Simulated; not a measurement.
Values are calculated unless marked as measured or tabulated.
The table gives one normalised radial function P(r) = r R(r) of Rf4+ in [Xe] 4f14 5d10 5f14 6s1 6p6 7s1 (r in bohr). Code: a radial shooting solver on a logarithmic mesh with Libxc functionals. Model: scalar-relativistic Kohn-Sham, PBE, spin-polarised, spherical densities, finite nucleus; open shells are filled with parallel spins first (spin-orbit coupling, left out, can overturn this in heavy ions); Fermi nuclear charge, rms radius 5.95 fm (estimated from 0.836 A^(1/3) + 0.57 fm).

| r | P |
|---|---|
| 0.0005641 | 0.0000 |
| 0.0007706 | 0.0000 |
| 0.001044 | 0.0000 |
| 0.001427 | 0.0000 |
| 0.001934 | 0.0000 |
| 0.002621 | 0.0000 |
| 0.00358 | 0.0000 |
| 0.004852 | 0.0000 |
| 0.006629 | 0.0001 |
| 0.008984 | 0.0002 |
| 0.01227 | 0.0007 |
| 0.01663 | 0.0019 |
| 0.02272 | 0.0056 |
| 0.0308 | 0.0151 |
| 0.04174 | 0.0381 |
| 0.05702 | 0.0911 |
| 0.07728 | 0.1916 |
| 0.1056 | 0.3557 |
| 0.1431 | 0.5378 |
| 0.1955 | 0.6204 |
| 0.2649 | 0.4278 |
| 0.3619 | -0.1080 |
| 0.4905 | -0.7434 |
| 0.6648 | -1.1186 |
| 0.9082 | -1.0574 |
| 1.231 | -0.7312 |
| 1.681 | -0.3751 |
| 2.279 | -0.1420 |
| 3.113 | -0.0342 |
| 4.219 | -0.0047 |
| 5.764 | -0.0003 |
| 7.812 | 0.0000 |

Which n and l does it have? It may be an empty orbital.

Answer. n = 5, l = 3: the number of nodes gives n - l - 1 = 1, the rise at small r (about r^(l+1), flatter next to the nucleus through relativity) gives l, and the extent must fit the shell. The curve is that of 5f down; the table hardly tells the two spins apart. 5f down: eigenvalue -62.725 eV, 1 radial node at r = 0.343 bohr, <r> = 0.914 bohr, 90 % of the charge inside 1.42 bohr.

The run behind this needed 0.49 s on one thread (processor not recorded).
